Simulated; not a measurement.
The numbers below are computed, except where a source is named.
These are the eigenvalues of the occupied orbitals of an atom or ion with whole-number occupations (eV). Code: a radial shooting solver on a logarithmic mesh with Libxc functionals. Model: scalar-relativistic Kohn-Sham, r2SCAN, spin-polarised, spherical densities, finite nucleus; meta-GGA in the generalised Kohn-Sham scheme; Fermi nuclear charge, rms radius of each element as measured or else 0.836 A^(1/3) + 0.57 fm.

orbital  eigenvalue
1s        -157827.6
2s        -31071.20
2p        -24483.23
3s        -8174.025
3p        -6389.245
3d        -5125.844
4s        -2250.664
4p        -1669.644
4d        -1185.726
4f        -709.9504
5s        -548.4128
5p        -361.1615
5d        -191.8251
6s         -97.7225
6p         -52.9413
5f         -36.8540
7s         -20.3640

Which element is it, and in what charge state? The configuration may be excited. Open shells, if any, are filled with parallel spins first.

Answer. Z = 104, rutherfordium, charge +2: Rf2+ in [Rn] 5f14 7s2. The list shows which subshells hold electrons but not how many an open one holds; the 1s level, -5800.1 hartree, gives Z - s = 107.7 by -(Z - s)^2/2, which with screening and relativity narrows Z to a few neighbours, and the depths of the outer levels then fix element, charge and occupations together.

Cost: the run behind this took 0.31 s on one thread (processor not recorded).
